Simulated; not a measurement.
Basis sets compared for Al(NMe3)2H3 (C6H21AlN2). Total charge 0; singlet. Geometry PBE-D4/def2-SVP. The program on 4 threads of Arm Neoverse V2 on a shared host; times are rough, and most runs start from earlier orbitals.

```xyz
30

Al    0.000    0.001    0.000
N    -0.372   -0.634    2.099
C     0.903   -1.094    2.669
C    -0.889    0.525    2.841
C    -1.359   -1.724    2.078
H     0.782   -1.432    3.725
H     1.638   -0.268    2.631
H     1.293   -1.933    2.060
H    -0.147    1.346    2.797
H    -1.823    0.877    2.363
H    -1.094    0.272    3.908
H    -2.290   -1.363    1.598
H    -0.962   -2.563    1.475
H    -1.592   -2.087    3.106
N     0.372    0.634   -2.099
C     1.791    0.400   -2.401
C    -0.490   -0.170   -2.977
C     0.043    2.063   -2.209
H     2.044    0.702   -3.445
H     2.020   -0.675   -2.266
H     2.416    0.978   -1.693
H    -0.255   -1.243   -2.836
H    -1.549   -0.007   -2.698
H    -0.346    0.099   -4.050
H    -1.017    2.216   -1.927
H     0.675    2.638   -1.505
H     0.207    2.443   -3.245
H     0.495   -1.515   -0.370
H     1.083    1.109    0.527
H    -1.578    0.407   -0.156
```

Binding counts from free atoms (Al doublet, N quartet, C triplet, H doublet) in the same basis, without a counterpoise term.

| level | functions | energy (Eh) | HOMO (eV) | LUMO (eV) | binding per atom (eV) | wall time |
| --- | --- | --- | --- | --- | --- | --- |
| PBE-D4/def2-SVP | 235 | -592.2606 | -5.47 | 0.77 | 3.82 | 4.1 s |
| PBE0-D4/def2-SVP | 235 | -592.3530 | -6.73 | 1.64 | 3.77 | 7.5 s |

Question: Estimate the rows for PBE-D4/def2-TZVP, PBE0-D4/def2-TZVP (with forces).

Answer: 
```tsv
level	functions	energy (Eh)	HOMO (eV)	LUMO (eV)	binding per atom (eV)	wall time
PBE-D4/def2-TZVP	411	-592.7293	-5.61	0.32	3.78	8.5 s
PBE0-D4/def2-TZVP (with forces)	411	-592.8100	-6.85	1.11	3.74	23 s
```
